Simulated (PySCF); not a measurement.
Compound: C7H7 (charge +1).
SMILES with atom numbers: `[cH:1]1[cH:2][cH:3][cH:4][cH+:5][cH:6][cH:7]1` (hydrogens: H8 on C1; H9 on C2; H10 on C3; H11 on C4; H12 on C5; H13 on C6; H14 on C7)

A GFN2-xTB structure was refined with PySCF 2.14.0, PBE0-D3(BJ)/def2-SVP geometry optimisation, gas phase. Its GFN2-xTB values:

| coordinate | GFN2-xTB |
| --- | --- |
| C1–C2 | 1.391 Å |
| C1–H8 | 1.084 Å |
| C3–H10 | 1.084 Å |
| C2–C1–C7 | 128.6° |

Task: How do these coordinates change at the PBE0-D3(BJ)/def2-SVP level?

Result: 
```tsv
coordinate	PBE0-D3(BJ)/def2-SVP (Å or °)	change
C3–H10	1.094	+0.010
C1–H8	1.094	+0.010
C1–C2	1.397	+0.006
C2–C1–C7	128.6	0.0
```

The energy falls by 0.020 eV over 3 energy and gradient evaluations, the largest force component goes from 0.0074 to 8.4e-05 Eh/bohr, and the atoms move by 0.013 Å rms after alignment. Among the bonds, C1–H8, C2–H9, C3–H10, C4–H11, C5–H12, C6–H13 and C7–H14 change most and about equally (+0.010 Å). Bonds longer at the end by more than 0.005 Å: 14 of 14; shorter: 0. Rotational constants go from 3790, 3788, 1894 to 3755, 3754, 1877 MHz.

The run used 133 basis functions and 19 SCF cycles in all. On one thread, Arm Neoverse V1 (aarch64), no GPU, shared host with 32 logical CPUs at a one-minute load of 13, this took 20 s of wall time and 0.72 GiB of memory at its peak.

No PBE0-D3(BJ)/def2-SVP frequencies stand behind this structure, so it isn't proved a minimum.
